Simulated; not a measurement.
Program: an electronic-structure code.

Input file:

```yaml
crystal:
  periodic: [false, false, false]
  atoms:
    - { symbol: Ti, position_ang: [-0.318943, -0.479753, -0.01512] }
    - { symbol: Cl, position_ang: [-0.626251, -1.093335, 2.06642] }
    - { symbol: F, position_ang: [1.372953, -0.191606, -0.324571] }
    - { symbol: Cl, position_ang: [-1.497312, 1.316268, -0.470575] }
    - { symbol: F, position_ang: [-0.838725, -1.768449, -1.063487] }
    - { symbol: Si, position_ang: [1.388841, 2.992356, 1.325628] }
    - { symbol: H, position_ang: [2.735328, 3.279956, 1.929944] }
    - { symbol: H, position_ang: [1.525083, 2.852882, -0.161908] }
    - { symbol: H, position_ang: [0.441858, 4.115023, 1.646985] }
    - { symbol: H, position_ang: [0.853767, 1.717261, 1.914982] }
basis:
  gaussian: { orbitals: def2-SVP }
hamiltonian:
  xc: revpbe
  dispersion: d4
neb:
  order_check: false
  images: 5
  f_tol: 0.03
  max_iterations: 8
  final_atoms:
    - { symbol: Ti, position_ang: [-0.318943, -0.479753, -0.01512] }
    - { symbol: Cl, position_ang: [-0.626251, -1.093335, 2.06642] }
    - { symbol: F, position_ang: [1.372953, -0.191606, -0.324571] }
    - { symbol: Cl, position_ang: [-1.497312, 1.316268, -0.470575] }
    - { symbol: F, position_ang: [-0.838725, -1.768449, -1.063487] }
    - { symbol: Si, position_ang: [1.388841, 2.992356, 1.325628] }
    - { symbol: H, position_ang: [2.735328, 3.279956, 1.929944] }
    - { symbol: H, position_ang: [1.525083, 2.852882, -0.161908] }
    - { symbol: H, position_ang: [0.441858, 4.115023, 1.646985] }
    - { symbol: H, position_ang: [0.853767, 1.717261, 1.914982] }
  initial_path: idpp
```

Launched with:

```bash
$ dft run input.yaml --threads 4 --pin off --max-ram 5120MiB --backend cpu --events-out ev --progress --plain --runs-dir out
```

**Question.** Does this input run?

**Answer.** The input was rejected before any iteration.

```
Error: invalid value for `neb.final_atoms`: is identical to crystal.atoms — the two endpoints must differ for a path to exist
```

Time and hardware: the revPBE-D4/def2-SVP path search behind this (10 atoms in its input) lasted 0.03 s of wall time on 4 threads of Arm Neoverse V1. The host was shared, and the program was a development build.
